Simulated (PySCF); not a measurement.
Cost of one run: core-ionisation job, `C=C1C[SiH2][Se]1`.

Method: delta-SCF UKS SCAN, pcX-2 on the ionised atom, pcseg-1 elsewhere, non-relativistic (PySCF 2.14.0). Geometry: PBE0-D3(BJ)/def2-SVP. Work: ΔSCF core ionisation, 5 holes, density fitting. A driver script takes a list of jobs; this job's settings line and coordinates (Å) are shown.

Command:
```bash
OMP_NUM_THREADS=1 python probes_run.py task.json out
```

Input:
```
{"job": {"kind": "xps", "x2c": false}, "charge": 0, "multiplicity": 1}
C      2.073105     0.139406     0.172600
C      0.755412    -0.005241     0.307132
C     -0.287699    -0.177059    -0.781271
Si    -1.801285     0.029843     0.342010
Se    -0.208831     0.008795     1.987504
H      2.525985     0.126646    -0.823464
H      2.734812     0.273315     1.031407
H     -0.175055     0.547634    -1.602973
H     -0.243709    -1.189935    -1.215907
H     -2.550591     1.313772     0.203619
H     -2.782087    -1.095120     0.364283
```

Hardware: Arm Neoverse V2, one thread, no GPU (shared host). PySCF's memory limit was set to 1760 MB.

Q: How large is the largest of the mixed bases?

A: 159 functions.

Question: Which is nearest to the wall time?
A. 3.7 s
B. 4.0 min
C. 30 s

Answer: C. The run took 30 s. The run took 89 SCF cycles in all, 6.0 s a hole on average.

Q: How much memory does it need at the peak?

A: About 0.57 GiB. Peak memory is the resident size of the whole Python process, interpreter and libraries included.

Times come from a shared host and carry two figures at best.
